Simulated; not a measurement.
Reactions of AlClH$_{5}$PSi (`P[SiH2][AlH][Cl]`).

Gas-phase electronic energies from the program, PBE0-D4/def2-TZVP geometries. CBS: MP2 limit from def2 TZ/QZ plus the TZ coupled-cluster correction, frozen cores. This one scheme is used for every species. DFT in def2-TZVPP. B3LYP here is the variant with VWN-RPA as its local correlation; programs differ in this. For Ga outer-core shells are correlated without core-valence functions, which leaves a few kJ/mol of doubt a bond. Scalar relativity is left out up to krypton. Each species was taken in one conformer, which may not be the lowest. Close contacts that the SMILES don't draw, and that count in the energies: O···B 1.68 Å in `BCO`.

| reaction | CCSD/CBS(def2) (kJ/mol) | ωB97X-V (kJ/mol) | B3LYP-D4 (kJ/mol) | CCSD(T)/CBS(def2) (kJ/mol) |
| --- | --- | --- | --- | --- |
| `P[SiH2][AlH][Cl]` + `C#CBO` → `C#CBP` + `O[SiH2][AlH][Cl]` | 62 | 62 | 61 | 63 |
| `P[SiH2][AlH][Cl]` + H₂ → `[AlH2][SiH2]P` + HCl | 154 | 152 | 156 | 157 |
| `P[SiH2][AlH][Cl]` + H–F → `F[SiH2][AlH][Cl]` + PH₃ | -91 | -94 | -92 | -84 |
| `P[SiH2][AlH][Cl]` + H–F → `F[SiH2]P` + `[AlH2][Cl]` | -118 | -120 | -116 | -112 |
| `P[SiH2][AlH][Cl]` + `BCO` → `BC[O][AlH][Cl]` + `[SiH3]P` | -136 | -131 | -138 | -129 |
| `P[SiH2][AlH][Cl]` + `CCO` → `CCO[SiH2]P` + `[AlH2][Cl]` | -81 | -81 | -79 | -78 |
| `P[SiH2][AlH][Cl]` + `[PH2][GaH2]` → `P[PH][GaH2]` + `[SiH3][AlH][Cl]` | 23 | 24 | 27 | 19 |
| `P[SiH2][AlH][Cl]` + `N[SiH3]` → `[SiH3]NP` + `[SiH3][AlH][Cl]` | 39 | 36 | 38 | 42 |
| `P[SiH2][AlH][Cl]` + HCl → `[Cl][AlH][Cl]` + `[SiH3]P` | -157 | -155 | -151 | -153 |
| `P[SiH2][AlH][Cl]` + `CNC` → `CN(C)P` + `[SiH3][AlH][Cl]` | 39 | 36 | 39 | 41 |

Largest T1 diagnostic: 0.017, for `C#CBP`.

Wall-clock times of runs on species here (2 to 14 atoms): PBE0-D4/def2-TZVPP single point (25 runs), 0.05 to 4 s each; wB97X-V/def2-TZVPP single point (25 runs), 0.15 to 11 s each; PBE0-D4/def2-TZVP relaxation (25 runs), 0.15 to 84 s each; PBE0-D4/def2-TZVP vibrational analysis (23 runs), 0.15 s to 2.4 min each. They ran on 2 to 4 threads of various AMD EPYC, Arm Neoverse and Intel Xeon processors (where recorded). Some hosts were shared, and the program was a development build.
